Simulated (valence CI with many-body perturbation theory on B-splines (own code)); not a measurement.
## No XX in brief

Level of theory: configuration interaction combined with many-body perturbation theory (CI+MBPT): five valence electrons over a frozen Dirac-Fock core [Xe] 4f14 5d10, a basis of 7 s, 7 p, 7 d, 7 f, 4 g, 2 h functions for each j, with the one-electron correlation potential Σ1, the two-electron term Σ2, the three-electron term Σ3, Breit, model QED; selected CI, second order for the rest, scaled by the run's own slope (own B-spline code, finite nucleus).

No measured levels were compared; by estimate terms of the open shell hold to a few per cent of their energy, and close levels can change places; configurations with another count of f electrons can be misplaced by thousands of cm⁻¹. Among the levels kept, up to 1200 cm⁻¹ of a level comes from second order outside the variational space, and about a tenth of that is noise between levels of different J, which matters for small intervals.

Levels are named by their leading jj configuration (3d3/2^4 stands for four electrons in 3d with j = 3/2), which in mixed levels can hold well under half, so a name can repeat and another be missing.

Rates and lifetimes use the calculated energies. Strong lines usually hold to 10 to 20 %, long lifetimes can be off by a factor of two.

Q: What is the ground level?

A: (5f5/2^3 6s^2) J=9/2, composition 69 % 5f³6s² ⁴I° + 25 % 5f³6s² ²H° + 3 % 5f³6s² ²G°, g = 0.789.

Q: How well does LS coupling describe the low levels?

A: Among the lowest 20 levels the leading LS term, summed over configurations, holds 52 % on average. For single configurations the figures are 51 % in LS and 84 % in jj coupling. Terms mix most in the J = 9/2 level at 36596 cm⁻¹, where the leading one holds 35 %.

Q: What is the ionisation energy?

A: 403.89 eV; NIST lists 422 ± 21 eV (theoretical).

Q: Where does the other parity begin?

A: At (5f5/2^4 6s) J=7/2, 174450 cm⁻¹.

Q: Among levels below 296200 cm⁻¹, which E1 lines absorb most strongly from the ground level?

A: to (5f5/2^3 6s 6p1/2) J=7/2 at 37.83 nm, f = 0.0369; to (5f5/2^3 6s 6p1/2) J=9/2 at 37.42 nm, f = 0.0264; to (5f5/2^2 5f7/2^2 6s) J=11/2 at 39.39 nm, f = 0.0247.

Timing: the run behind this took 29 min of wall time on one thread of Intel Xeon at 2.3 GHz. The host was shared with other jobs, which can slow a run.
